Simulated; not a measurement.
`CSB[SiH2]O` → `CSBO` + `[SiH2]`  (silylene formation by 1,1-elimination)

Gas-phase electronic energies from the program, PBE0-D4/def2-TZVP geometries. CBS: MP2 limit from def2 TZ/QZ plus the TZ coupled-cluster correction, frozen cores. This one scheme is used for every species. Functionals use def2-TZVPP. B3LYP here is the variant with VWN-RPA as its local correlation; programs differ in this. HSE06 is defined as in plane-wave codes. One conformer a species, not always the lowest.

`CSB[SiH2]O`:

```xyz
12

C    -0.391   -2.225    1.262
S    -0.268   -1.136   -0.179
B     0.027    0.481    0.412
Si    0.274    1.938   -0.948
O     0.104    1.433   -2.516
H    -1.349   -2.743    1.230
H    -0.315   -1.636    2.174
H     0.413   -2.959    1.223
H     0.094    0.676    1.591
H    -0.736    3.013   -0.767
H     1.622    2.550   -0.729
H     0.526    0.607   -2.755
```

`CSBO`:

```xyz
9

C    -1.054    0.840   -0.936
S    -1.001   -0.048    0.640
B     0.701   -0.605    0.707
O     1.092   -1.323    1.789
H    -0.078    0.806   -1.419
H    -1.796    0.377   -1.585
H    -1.333    1.877   -0.756
H     1.455   -0.340   -0.190
H     2.014   -1.584    1.751
```

`[SiH2]`:

Z-matrix (Å, degrees):
```
Si
H 1 1.525
H 1 1.525 2 91.2
```

```csv
level,ΔE (kcal/mol),difference from CCSD(T)/CBS
LDA (SPW92),53.0,5.6
PBE-D4,48.3,0.9
BLYP-D4,43.7,-3.7
r2SCAN-D4,52.1,4.7
B97M-V,46.1,-1.3
B3LYP-D4,45.7,-1.7
HSE06-D4,49.7,2.3
r2SCANh,51.4,4.0
r2SCAN0,51.3,3.9
BHLYP,44.7,-2.7
MP2/def2-SVP,40.2,-7.2
CCSD/def2-SVP,35.1,-12.3
SCS-MP2/def2-TZVPP,46.5,-0.9
MP2/def2-QZVPP,50.7,3.3
HF/CBS(def2),40.9,-6.5
MP2/CBS(def2),51.6,4.2
CCSD(T)/CBS,47.4,0
```

(1) What do rigid-rotor, harmonic-oscillator terms from PBE0-D4/def2-TZVP frequencies (298.15 K, 1 bar) make of the CCSD(T)/CBS value? (An estimate is asked.)

Largest T1 diagnostic among the species: 0.014.

Answers

(1) The program gave: ΔZPE = -2.7 kcal/mol, ΔH = +45.4 kcal/mol, ΔS = 143 J/(mol·K), ΔG = +35.2 kcal/mol. Modes under 50 cm⁻¹ make the entropy rough.

From PBE to PBE0 (25 % exact exchange), in def2-TZVPP and without D4, ΔE moves by +1.7 kcal/mol. In def2-TZVPP, CCSD(T) changes the Hartree–Fock value by +4.4 kcal/mol (the triples alone add +1.3 kcal/mol) and MP2 changes it by +8.6 kcal/mol. Leaving LDA and LC-ωPBE aside and taking each functional with its dispersion term where it has one, the values spread over 8.4 kcal/mol, from BLYP-D4 to r2SCAN-D4. LDA lies +6.8 kcal/mol from PBE without D4.

CCSD(T)/CBS has its own doubt, a few kJ/mol and more with outer-core shells, so smaller differences from it don't rank the levels.

Wall-clock times of runs on species here (3 to 12 atoms): BLYP-D4/def2-TZVPP single point (3 runs), 0.25 to 2.4 s each; CCSD(T)/def2-SVP single point (3 runs), 0.15 to 5 s each; LC-wPBE/def2-TZVPP single point (2 runs), 2.3 to 2.7 s each; r2SCAN-D4/def2-TZVPP single point (3 runs), 0.55 to 5 s each; CCSD(T)/def2-TZVPP single point (3 runs), 0.35 s to 3.1 min each; PBE0-D4/def2-TZVP vibrational analysis (3 runs), 0.9 s to 2.5 min each. They ran on 2 to 4 threads of Arm Neoverse V2 (where recorded). Some hosts were shared, and the program was a development build.
